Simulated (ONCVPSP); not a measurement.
Plane-wave convergence, ONCV potential for germanium (Ge)

germanium (Ge), optimised norm-conserving Vanderbilt (ONCV), made with ONCVPSP 4.0.1 (PBEsol, scalar-relativistic). Core [Ar], reference 3d10 4s2 4p2. Waves: 4s: rc 1.45 bohr, ncon 3, nbas 8, qcut 4 1/bohr, 1 projector; 4p: rc 2.40 bohr, ncon 4, nbas 7, qcut 2.9 1/bohr, 1 projector; 3d: rc 1.30 bohr, ncon 5, nbas 10, qcut 10.9 1/bohr, local. Local part: the d channel. Core correction: Teter function, fcfact 3, rcfact 1.1.

Task: For each optimised wave give the share of its norm inside rc, the residual kinetic energy above qcut (Ha) and the cutoffs (Ha) for errors of 10, 1, 0.1 and 0.01 mHa per electron.

Result:

```json
{"wave": "4s", "norm inside rc": "0.199", "residual KE": "1.4e-03", "10 mHa": "5.7", "1 mHa": "8.8", "0.1 mHa": "30.8", "0.01 mHa": "80.3"}
{"wave": "4p", "norm inside rc": "0.408", "residual KE": "2.8e-04", "10 mHa": "1.8", "1 mHa": "2.8", "0.1 mHa": "12.2", "0.01 mHa": "24.2"}
{"wave": "3d", "norm inside rc": "0.913", "residual KE": "7.5e-04", "10 mHa": "50.3", "1 mHa": "58.8", "0.1 mHa": "197.0", "0.01 mHa": "231.9"}
```

The occupied waves need 59 Ha and 197 Ha for 1 and 0.1 mHa. Note: ghosts flagged at negative energy: s at -254.1 eV, p at -32.8 eV; no localised positive-energy state flagged. A true bound ghost makes a file unfit for plane-wave use. 1 of 4 tests not solved or not reliable.

Cost: the ONCVPSP run behind this took 2.1 s of wall time on one thread (processor not recorded).
